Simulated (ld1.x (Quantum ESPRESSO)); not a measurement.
Logarithmic derivatives: molybdenum, ultrasoft

- Element: molybdenum
- Generator: ld1.x (Quantum ESPRESSO) 7.5
- Type: ultrasoft
- Functional: LDA (PZ)
- Relativity: scalar-relativistic
- Frozen core: [Ar] 3d10 4s2
- Valence charge: 12
- Reference configuration: 4p6 4d6 5s0 5p0
- Partial waves: 5s (bound, empty): rcut 1.95, rcutus 2.60 bohr; 5s channel at 1.25 Ry: rcut 1.95, rcutus 2.60 bohr; 4p (bound): rcut 2.00, rcutus 2.40 bohr; 5p (bound, empty): rcut 2.00, rcutus 2.40 bohr; 4d (bound): rcut 1.95, rcutus 2.35 bohr; 4d channel at 4.7 Ry: rcut 1.95, rcutus 2.35 bohr
- Local potential: all-electron potential smoothed inside 2.30 bohr (lloc = -2)
- Core correction: none
- Augmentation charge: built from norm-conserving waves at rcut, not smoothed further

The phase is arctan(r·u′/u) with u = r·R(r), unwrapped; energies in Ry, scanned from -5 to 5 Ry. A pole is an energy at which the radial function vanishes at the test radius. The pseudo phase is shifted by a multiple of π to meet the all-electron one at the reference energy, and phase errors are pseudo minus all-electron; the curves can meet again beyond the range given. Levels narrower than the energy grid can be missing from the lists of poles.

**Question.** For each channel, where are the poles, and over which energies does the pseudopotential scatter like the atom?

**Answer.**

```
channel  radius (bohr)  reference energy (Ry)  poles, all-electron  poles, pseudo  unbroken range about the reference energy with phases within 0.05 rad  phase error 1 Ry above the reference energy (rad)
      s           2.84                  -0.27          -4.56, 1.99           1.98                                                            -4.5 to 3.2                                             +0.001
      p           2.84                  -0.06          -2.63, 3.09    -2.63, 4.67                                       not even at the reference energy                                             +1.710
      d           2.84                  -0.19                 0.23           0.30                                                            -0.4 to 0.4                                             +0.083
```

A Bessel basis up to 400 Ry misses an occupied level by 0.79 Ry, so cutoffs and ghosts were not judged. Its overlap operator is not positive definite in a basis up to 400 Ry (lowest eigenvalue s -0.0035), so the file is unfit for use: the generalised eigenproblem breaks down once the basis is large enough, and its test numbers describe a broken file.

Phases in the s channel:

```csv
E (Ry),all-electron,pseudo
-5.00,1.386,-1.740
-4.48,-1.703,-1.752
-3.96,-1.758,-1.766
-3.44,-1.780,-1.784
-2.92,-1.805,-1.807
-2.40,-1.839,-1.841
-1.88,-1.891,-1.891
-1.36,-1.980,-1.980
-0.84,-2.174,-2.174
-0.32,-2.799,-2.799
0.20,-4.006,-4.006
0.72,-4.445,-4.445
1.24,-4.602,-4.602
1.76,-4.685,-4.686
2.28,-4.742,-4.746
2.80,-4.791,-4.799
3.32,-4.841,-4.907
3.84,-4.904,-4.993
4.36,-5.002,-5.367
4.88,-5.211,-7.042
```

The calculation behind this took 2.7 s of wall time on one thread (processor not recorded).
